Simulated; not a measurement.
Neutral protactinium, configuration [Rn] 5f2 6d1 7s2.

All-electron calculation, Dirac Kohn-Sham, PBE, spin-unpolarised, spherical densities, point nucleus; open shells fill j = l - 1/2 first. Program: a radial shooting solver on a logarithmic mesh with Libxc functionals.

Energy parts (Ry):
part                        energy
total                  -54604.0911
kinetic                 66620.1384
electron-nucleus      -140697.6845
Hartree                 20411.7438
exchange-correlation     -938.2887

Orbitals (lengths in bohr, moments of r in powers of bohr; <r^-3> diverges for s and p1/2; r(max) is where P^2 peaks; r(90%) holds 90 % of the orbital's charge):
orbital  occ.  eigenvalue (Ry)      <r^2>  <r^-3>    r(max)  r(90%)
1s1/2       2        -8290.163  0.0002695       -  0.008271  0.0256
2s1/2       2        -1541.706   0.003980       -   0.04933  0.0908
2p1/2       2        -1485.682   0.002751       -   0.03532  0.0788
2p3/2       4        -1219.059   0.003918   33950   0.04413  0.0922
3s1/2       2        -387.6000    0.02575       -    0.1392   0.221
3p1/2       2        -362.2347    0.02317       -    0.1290   0.213
3p3/2       4        -300.9795    0.02932    8381    0.1465   0.238
3d3/2       4        -260.8204    0.02203    1489    0.1128   0.213
3d5/2       6        -248.3286    0.02367    1153    0.1174   0.220
4s1/2       2        -97.97211     0.1198       -    0.3101   0.466
4p1/2       2        -86.59967     0.1198       -    0.3062   0.470
4p3/2       4        -70.72213     0.1476    2195    0.3404   0.521
4d3/2       4        -52.61094     0.1476   364.8    0.3284   0.531
4d5/2       6        -49.68405     0.1566   275.1    0.3383   0.546
4f5/2       6        -25.90779     0.1518   67.23    0.2888   0.559
4f7/2       8        -25.15338     0.1563   63.01    0.2931   0.567
5s1/2       2        -21.52393     0.5211       -    0.6473   0.964
5p1/2       2        -17.16075     0.5690       -    0.6672    1.01
5p3/2       4        -13.46934     0.7023   508.3    0.7391    1.13
5d3/2       4         -7.10503     0.9035   69.00    0.8027    1.30
5d5/2       6         -6.56119     0.9623   51.31    0.8265    1.34
6s1/2       2         -3.31962      2.560       -     1.387    2.15
6p1/2       2         -2.07719      3.247       -     1.518    2.45
6p3/2       4         -1.48042      4.242   78.72     1.713    2.81
7s1/2       2         -0.30166      19.55       -     3.575    6.08
6d3/2       1         -0.18723      12.66   4.429     2.414    5.14
5f5/2       2         -0.17451      3.335   4.834     1.105    2.67
6d5/2       0         -0.15403      14.54   3.021     2.547    5.53
5f7/2       0         -0.12390      3.709   4.340     1.128    2.83

The highest occupied level is 5f5/2 at -2.374 eV. For comparison, the ionisation energy in NIST's Atomic Spectra Database is 5.9 eV (semi-empirical). In exact Kohn-Sham theory the highest level is minus the ionisation energy, but local and semilocal functionals leave it too shallow, through self-interaction and a potential that decays too fast; potentials with the right tail come closer. The density falls to 0.001 e/bohr^3 at r = 5.42 bohr. Summed over all electrons, <r^2> = 106.6 bohr^2, which gives a Langevin (diamagnetic) susceptibility term of -84.4 x 10^-6 cm^3/mol.

Beside tabulated values, note that spin-unpolarised runs miss the spin-polarisation part of the exchange energy of open shells.

Run time: the run behind this took 3.7 s of wall time on one thread (processor not recorded).
